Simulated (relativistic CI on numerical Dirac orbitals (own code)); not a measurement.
Method of calculation: Dirac-Coulomb-Breit CI, KLI orbitals optimised for each configuration, a model potential for QED, unscaled Slater integrals (own radial code, finite nucleus).

CI space (outside the closed core [Ne]): 3s2.3p6, 3s2.3p5.3d, 3s.3p6.3d, 3s2.3p5.4s, 3s2.3p5.4p, 3s2.3p5.4d, 3s2.3p5.4f, 3s.3p6.4s, 3s.3p6.4p, 3p6.3d.4p, 3s.3p6.4d, 3s.3p6.4f, 3s2.3p5.5s, 3s2.3p5.5p, 3s2.3p5.5d, 3s2.3p5.5f, 3s2.3p5.5g, 3s.3p6.5s, 3s2.3p5.6s, 3s2.3p5.6p, 3s.3p6.5p, 3s2.3p5.6d, 3p6.3d2, 3p5.3d3, 3p5.3d2.4s, 3p5.3d2.4p, 3p5.3d2.4d, 3p5.3d2.4f, 3p6.3d.4s, 3p5.3d.4s2, 3p5.3d.4s.4p, 3p5.3d.4s.4d, 3p5.3d.4s.4f. Double excitations out of closed p, d and f shells are left out; levels of such configurations are missing from the list, as are those of other unlisted configurations, and high levels can miss mixing partners. These lack a partner that the ground configuration has and come out too high: 3s2.3p5.5s, 3s2.3p5.5p, 3s2.3p5.5d, 3s2.3p5.5f, 3s2.3p5.5g.

At this charge energies of transitions that change n are usually good to better than 1 %, and those within a shell (Δn = 0) to a few per cent.

Outline of the computed level scheme of Md LXXXIV. Lowest level of each configuration: 3s2.3p6 1S_0 at 0.00 eV; 3s2.3p5.3d 3P°_0 at 358.52 eV; 3s.3p6.3d 3D_1 at 2388.08 eV; 3s2.3p5.4s 3P°_2 at 4737.55 eV; 3p6.3d2 3F_2 at 4800.73 eV; 3s2.3p5.4p 3P_1 at 4877.94 eV; 3p5.3d3 3D°_2 at 5165.35 eV.

Some strong electric-dipole decays among the lowest 45 levels: 3s2.3p5.4s 1P°_1 → 3s2.3p6 1S_0 (1.6e+14 s⁻¹); 3s2.3p5.4p 3D_2 → 3s2.3p5.3d 3F°_3 (6.3e+13 s⁻¹); 3s.3p6.3d 3D_2 → 3s2.3p5.3d 3F°_3 (6.2e+13 s⁻¹); 3s.3p6.3d 3D_3 → 3s2.3p5.3d 3F°_4 (5.7e+13 s⁻¹); 3s2.3p5.3d 3D°_1 → 3s2.3p6 1S_0 (5.4e+13 s⁻¹); 3s2.3p5.4p 3P_1 → 3s2.3p5.3d 3P°_1 (3.8e+13 s⁻¹); 3s2.3p5.4p 3P_1 → 3s2.3p5.3d 3D°_2 (3.8e+13 s⁻¹); 3s.3p6.3d 3D_1 → 3s2.3p5.3d 3D°_2 (3.6e+13 s⁻¹).

LS names give the leading component of a level, which can be under half, so a name can repeat, a term be missing and a line seem to break the LS rules.

Timing: the calculation behind this took 4.5 s of wall time on one thread of Arm Neoverse V1. The host was shared, so the time is rough.
